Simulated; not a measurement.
Input:
A basis named .json is the Basis Set Exchange file of that set.

Input:
```yaml
crystal:
  periodic: [false, false, false]
  atoms:
    - {symbol: Zr, position_ang: [0.03250275, -0.07029494, -0.15570590]}
    - {symbol: O, position_ang: [-1.36755134, -1.07308822, 0.15021540]}
    - {symbol: F, position_ang: [-0.45315438, 1.79110751, -0.44991661]}
    - {symbol: F, position_ang: [1.52429891, -0.52482938, 1.00841802]}
basis:
  gaussian:
    orbitals: def2-QZVPPD.json
    fitting: {mean_field: def2-universal-jkfit, correlation: def2-QZVPPD-RIFIT.json}
magnetization: {spin_polarized: false}
correlation: {method: mp2, electrons: outside_noble_gas}
```

### Question
What final total energy does it print?

### Answer
-321.55906 Eh (RI-MP2/def2-QZVPPD). The basis has 279 functions.
